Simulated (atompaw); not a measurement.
fluorine PAW (atompaw): all-electron and pseudo phase curves

fluorine, PAW, made with atompaw 4.2.0.5 (PBE, scalar-relativistic). Core [He], reference 2s2 2p4 (charge +1). Waves: 2s (bound): rc 1.55 bohr; 2s channel at -1.6 Ry: rc 1.55 bohr; 2p (bound): rc 1.55 bohr; 2p channel at -1.4 Ry: rc 1.55 bohr. Local part: troulliermartins scheme with l = 2 at 0.5 Ry, radius 1.30 bohr. Core correction: smooth core density matched at 1.20 bohr. Augmentation charge: gaussian compensation charge, radius 1.20 bohr; PAW radius 1.55 bohr; waves and projectors: custom polynom2 7 10 vanderbiltortho.

The phase is arctan(r·u′/u) with u = r·R(r), unwrapped; energies in Ry, scanned from -5 to 5 Ry. A pole is an energy at which the radial function vanishes at the test radius. The pseudo phase is shifted by a multiple of π to meet the all-electron one at the reference energy, and phase errors are pseudo minus all-electron; the curves can meet again beyond the range given. Levels narrower than the energy grid can be missing from the lists of poles.

For each channel, where are the poles, and over which energies does the pseudopotential scatter like the atom?

```
channel  radius (bohr)  reference energy (Ry)  poles, all-electron  poles, pseudo  unbroken range about the reference energy with phases within 0.05 rad  phase error 1 Ry above the reference energy (rad)
      s           1.55                  -3.48                -2.45          -2.45                                                              below 4.3                                             -0.000
      p           1.55                  -2.08                -1.11          -1.11                                                              below 3.9                                             +0.000
```

Phases in the p channel:

```json
{"E (Ry)": "-5.00", "all-electron": "1.196", "pseudo": "1.196"}
{"E (Ry)": "-4.76", "all-electron": "1.177", "pseudo": "1.177"}
{"E (Ry)": "-4.52", "all-electron": "1.153", "pseudo": "1.153"}
{"E (Ry)": "-4.28", "all-electron": "1.125", "pseudo": "1.125"}
{"E (Ry)": "-4.04", "all-electron": "1.089", "pseudo": "1.089"}
{"E (Ry)": "-3.80", "all-electron": "1.042", "pseudo": "1.042"}
{"E (Ry)": "-3.56", "all-electron": "0.979", "pseudo": "0.979"}
{"E (Ry)": "-3.32", "all-electron": "0.888", "pseudo": "0.888"}
{"E (Ry)": "-3.08", "all-electron": "0.747", "pseudo": "0.747"}
{"E (Ry)": "-2.84", "all-electron": "0.511", "pseudo": "0.511"}
{"E (Ry)": "-2.60", "all-electron": "0.100", "pseudo": "0.100"}
{"E (Ry)": "-2.36", "all-electron": "-0.467", "pseudo": "-0.467"}
{"E (Ry)": "-2.12", "all-electron": "-0.936", "pseudo": "-0.936"}
{"E (Ry)": "-1.88", "all-electron": "-1.215", "pseudo": "-1.215"}
{"E (Ry)": "-1.64", "all-electron": "-1.379", "pseudo": "-1.379"}
{"E (Ry)": "-1.40", "all-electron": "-1.484", "pseudo": "-1.484"}
{"E (Ry)": "-1.16", "all-electron": "-1.557", "pseudo": "-1.557"}
{"E (Ry)": "-0.92", "all-electron": "-1.612", "pseudo": "-1.612"}
{"E (Ry)": "-0.68", "all-electron": "-1.656", "pseudo": "-1.656"}
{"E (Ry)": "-0.44", "all-electron": "-1.693", "pseudo": "-1.693"}
{"E (Ry)": "-0.20", "all-electron": "-1.726", "pseudo": "-1.726"}
{"E (Ry)": "0.04", "all-electron": "-1.755", "pseudo": "-1.755"}
{"E (Ry)": "0.28", "all-electron": "-1.783", "pseudo": "-1.783"}
{"E (Ry)": "0.52", "all-electron": "-1.810", "pseudo": "-1.810"}
{"E (Ry)": "0.76", "all-electron": "-1.837", "pseudo": "-1.836"}
{"E (Ry)": "1.00", "all-electron": "-1.864", "pseudo": "-1.864"}
{"E (Ry)": "1.24", "all-electron": "-1.893", "pseudo": "-1.892"}
{"E (Ry)": "1.48", "all-electron": "-1.924", "pseudo": "-1.923"}
{"E (Ry)": "1.72", "all-electron": "-1.958", "pseudo": "-1.956"}
{"E (Ry)": "1.96", "all-electron": "-1.995", "pseudo": "-1.992"}
{"E (Ry)": "2.20", "all-electron": "-2.037", "pseudo": "-2.033"}
{"E (Ry)": "2.44", "all-electron": "-2.086", "pseudo": "-2.080"}
{"E (Ry)": "2.68", "all-electron": "-2.143", "pseudo": "-2.134"}
{"E (Ry)": "2.92", "all-electron": "-2.210", "pseudo": "-2.199"}
{"E (Ry)": "3.16", "all-electron": "-2.292", "pseudo": "-2.276"}
{"E (Ry)": "3.40", "all-electron": "-2.393", "pseudo": "-2.370"}
{"E (Ry)": "3.64", "all-electron": "-2.518", "pseudo": "-2.485"}
{"E (Ry)": "3.88", "all-electron": "-2.671", "pseudo": "-2.626"}
{"E (Ry)": "4.12", "all-electron": "-2.857", "pseudo": "-2.795"}
{"E (Ry)": "4.36", "all-electron": "-3.069", "pseudo": "-2.991"}
{"E (Ry)": "4.60", "all-electron": "-3.294", "pseudo": "-3.204"}
{"E (Ry)": "4.84", "all-electron": "-3.511", "pseudo": "-3.416"}
```

Timing: the atompaw run behind this needed 0.75 s (wall time) on one thread (processor not recorded).
